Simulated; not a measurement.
Values are calculated unless marked as measured or tabulated.
The mean radii <r> (bohr) of the occupied orbitals of an atom or ion are listed with their occupations. Code: a radial shooting solver on a logarithmic mesh with Libxc functionals. Model: scalar-relativistic Kohn-Sham, r2SCAN, spin-polarised, spherical densities, finite nucleus; meta-GGA in the generalised Kohn-Sham scheme; Fermi nuclear charge, rms radius of each element as measured or else 0.836 A^(1/3) + 0.57 fm.

| orbital | occ. | <r> |
|---|---|---|
| 1s | 2 | 0.01240 |
| 2s | 2 | 0.05196 |
| 2p | 6 | 0.04933 |
| 3s | 2 | 0.1340 |
| 3p | 6 | 0.1397 |
| 3d | 10 | 0.1275 |
| 4s | 2 | 0.2862 |
| 4p | 6 | 0.3092 |
| 4d | 10 | 0.3171 |
| 4f | 14 | 0.3032 |
| 5s | 2 | 0.5410 |

Name the element and its charge. Open shells, if any, are filled with parallel spins first.

Answer. Z = 98, californium, charge +36: Cf36+ in [Kr] 4d10 4f14 5s2. The 1s radius gives Z: for a bare nucleus <r> = (2 gamma + 1)/(2Z) with gamma = sqrt(1 - (Z/c)^2), 0.01223 bohr for Z = 98, and screening makes it slightly larger (0.01240 here). The occupations add up to 62, and the charge is Z minus that.

Time and hardware: the calculation behind this took 0.22 s of wall time on one thread (processor not recorded).
